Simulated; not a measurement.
These are the eigenvalues of the occupied orbitals of an atom or ion with whole-number occupations (hartree). Calculated with a radial shooting solver on a logarithmic mesh with Libxc functionals: scalar-relativistic Kohn-Sham, revPBE, spin-polarised, spherical densities, point nucleus.

1s: -8308.002
2s: -1742.769
2p: -1231.804
3s: -472.9752
3p: -338.1694
3d: -269.5864
4s: -139.3206
4p: -96.02152
4d: -70.00252
4f: -46.96433
5s: -38.60844
5p: -24.06001
5d: -14.37642
6s: -8.31927
5f: -5.67609
6p: -4.10360
6d: -1.31924
7s: -1.04981
7p: -0.25854

Which element is it, and in what charge state? The configuration may be excited. Open shells, if any, are filled with parallel spins first.

Answer. Z = 118, oganesson, charge 0: Og in [Rn] 5f14 6d10 7s2 7p6. The list shows which subshells hold electrons but not how many an open one holds; the 1s level, -8308 hartree, gives Z - s = 128.9 by -(Z - s)^2/2, which with screening and relativity narrows Z to a few neighbours, and the depths of the outer levels then fix element, charge and occupations together.

Run time: the run behind this took 0.55 s on one thread (processor not recorded).
